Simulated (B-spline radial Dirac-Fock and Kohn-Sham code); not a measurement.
Level of theory: relaxed Dirac-Fock hole states (ΔSCF) with Breit and QED corrections and a finite nucleus; a radial finite-basis atomic code. Free neutral atoms.

Problem. Order these X-ray lines by photon energy, lowest first.
A. Np Lγ4
B. Md Lβ4
C. In Kβ1
D. Cs Kα1
E. Es Lβ15
F. Md Lγ4

Solution. E (19349.6 eV), B (21388.3 eV), A (22216.4 eV), C (27271.9 eV), F (28109.6 eV), D (30969.9 eV).

Values without a named source are computed, but for edge energies of neutral atoms, which are taken from tables.
